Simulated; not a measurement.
NO, charge -1, singlet, at a GFN2-xTB geometry (a state made from the parent by changing its charge) (a gas-phase anion, which may not be bound at this level); CCSD(T)/def2-SVP.

Input for the program:
Input:
```yaml
crystal:
  periodic: [false, false, false]
  atoms:
    - {symbol: N, position_ang: [-0.00000000, -0.00000000, -0.69049269]}
    - {symbol: O, position_ang: [0.00000000, 0.00000000, 0.60418110]}
basis:
  gaussian:
    orbitals: def2-SVP
total_charge: -1
magnetization: {spin_polarized: false}
correlation: {method: ccsd_t, electrons: outside_noble_gas}
accuracy: high
```

Q: What does the program print? Leave out banner, timings and long lists.

A: 
```
Functional definition: HF
526 factors; integrals over basis functions are off by at most 3.1e-9 eV
mean field evaluation 1: about -3509.4245 eV, gradient 2.7e1 eV
mean field evaluation 2: about -3509.4283 eV, gradient 2.7e1 eV
mean field evaluation 4: about -3510.8846 eV, gradient 3.5e0 eV
mean field evaluation 8: about -3510.9195 eV, gradient 1.9e-1 eV
mean field evaluation 16: about -3510.6077 eV, gradient 1.3e1 eV
mean field evaluation 32: about -3510.9239 eV, gradient 7.5e-3 eV
mean field -3510.91979680 eV, -129.0239227456 hartree, gradient 2.3e-8 eV, S^2 0.000000; 2 other end points of the search recorded, 0 dependent functions left out; unrestricted orbitals would lower it
mean field evaluation 64: about -3512.3801 eV, gradient 3.8e-2 eV
unrestricted determinant -3512.38015443 eV, -129.0775898985 hartree, S^2 1.0139
2 core orbitals not correlated
reference -3510.91979680 eV, -129.0239227456 hartree; 6, 6 occupied and 20, 20 virtual orbitals, 526 factors
second order -9.14747413 eV of doubles, -0.00000000 eV of singles
cycle   1  -8.98032017 eV  change    1.7e-1 eV  update   1.0e-1
cycle   2  -9.32600352 eV  change   -3.5e-1 eV  update   3.5e-2
cycle   3  -9.44504118 eV  change   -1.2e-1 eV  update   2.3e-2
cycle   4  -9.43212193 eV  change    1.3e-2 eV  update   8.7e-3
cycle   5  -9.43686774 eV  change   -4.7e-3 eV  update   5.5e-3
cycle   6  -9.43942813 eV  change   -2.6e-3 eV  update   3.6e-3
cycle   7  -9.44122721 eV  change   -1.8e-3 eV  update   1.9e-3
cycle   8  -9.44228915 eV  change   -1.1e-3 eV  update   4.6e-4
cycle   9  -9.44243144 eV  change   -1.4e-4 eV  update   1.4e-4
cycle  10  -9.44255450 eV  change   -1.2e-4 eV  update   4.5e-5
cycle  11  -9.44254952 eV  change    5.0e-6 eV  update   1.6e-5
cycle  12  -9.44253740 eV  change    1.2e-5 eV  update   6.4e-6
cycle  13  -9.44252671 eV  change    1.1e-5 eV  update   2.0e-6
cycle  14  -9.44252576 eV  change    9.6e-7 eV  update   3.4e-7
cycle  15  -9.44252604 eV  change   -2.8e-7 eV  update   1.1e-7
cycle  16  -9.44252579 eV  change    2.4e-7 eV  update   5.3e-8
cycle  17  -9.44252580 eV  change   -5.7e-9 eV  update   2.5e-8
cycle  18  -9.44252497 eV  change    8.3e-7 eV  update   2.8e-7
cycle  19  -9.44252507 eV  change   -9.6e-8 eV  update   1.8e-7
cycle  20  -9.44252497 eV  change    1.0e-7 eV  update   1.1e-7
cycle  21  -9.44252507 eV  change   -1.0e-7 eV  update   7.1e-8
cycle  22  -9.44252515 eV  change   -7.7e-8 eV  update   3.8e-8
cycle  23  -9.44252517 eV  change   -1.7e-8 eV  update   1.0e-8
cycle  24  -9.44252517 eV  change   -8.5e-9 eV  update   3.1e-9
cycle  25  -9.44252517 eV  change    2.1e-9 eV  update  8.5e-10
cycle  26  -9.44252517 eV  change   3.9e-10 eV  update  3.1e-10
perturbative correction -0.34745702 eV, -0.0127688098 hartree
Total energy: -3520.70977899 eV, -129.3836979552 hartree
```
